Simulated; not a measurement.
## Four-centre ligand exchange

Start structure (BSiH₄Cl₂F, singlet), relaxed at PBE0-D4/def2-TZVP:

| atom | x (Å) | y (Å) | z (Å) |
| --- | --- | --- | --- |
| B1 | -1.2860 | -0.3425 | 0.0241 |
| Si2 | 0.0655 | 1.1573 | -0.0998 |
| Cl3 | -0.7698 | -2.0244 | 0.1505 |
| Cl4 | -2.9979 | -0.0503 | 0.0137 |
| H5 | 1.4627 | -1.7907 | 0.1525 |
| F6 | 2.3396 | -1.4868 | 0.1433 |
| H7 | -0.6409 | 2.4575 | -0.2210 |
| H8 | 0.9025 | 1.1472 | 1.1273 |
| H9 | 0.9244 | 0.9326 | -1.2906 |

The step: BSiH₃Cl₂ ([SiH3][B]([Cl])[Cl]) + HF → BCl₂F ([F][B]([Cl])[Cl]) + SiH₄; bonds formed: B1–F6, Si2–H5; bonds broken: B1–Si2, H5–F6. Computed with an electronic-structure code (basis: def2-TZVPP and def2-QZVPP); correlated methods freeze the cores. Extrapolation: Hartree–Fock as exp(−7.88 √X), correlation as X^−2.97. Energies below are by CCSD(T) at an estimated basis limit (MP2 extrapolated from triple and quadruple zeta, plus CCSD(T) − MP2 in triple zeta).

What are the electronic barrier and the energy of the step, from the start structure to the end structure? (Judge from chemistry; the value comes from the calculation.)

The calculation gives: Barrier 121.7 kJ/mol; step energy -137.5 kJ/mol (downhill); reverse barrier, their difference, 259.2 kJ/mol. Barrier and step energy count from the start structure, the reverse barrier from the end structure.

The saddle point: One imaginary mode of 1080i cm⁻¹.
```csv
pair,start (Å),saddle (Å),end (Å)
B1–F6,3.80,1.64,1.31
Si2–H5,3.27,1.94,1.49
B1–Si2,2.02,2.18,3.88
H5–F6,0.93,1.11,3.01
```

Zero-point energy (harmonic, PBE0-D4): ZPE is 111.0 kJ/mol at the start and 104.1 kJ/mol at the saddle, so the barrier goes from 121.7 to 114.9 kJ/mol.

The T1 diagnostic stays at or below 0.013. The end structure is not quite a true minimum (one mode of 29i cm⁻¹).

Steps of this kind, hydrogen fluoride cutting a network bond, underlie vapour etching and the fluorination step of atomic layer etching.

Labels in which every atom is bracketed show which atoms are joined, not bond orders.

For scale, one of the runs: CCSD(T)/def2-TZVPP, 244 basis functions, launched by `dft run in.yaml --threads 4 --pin off --events-out ev --progress --plain --max-ram 9574MiB`. Hardware: 4 CPU threads of an Arm Neoverse V2, shared host. Wall time 2 min; peak host memory 4.6 GiB.
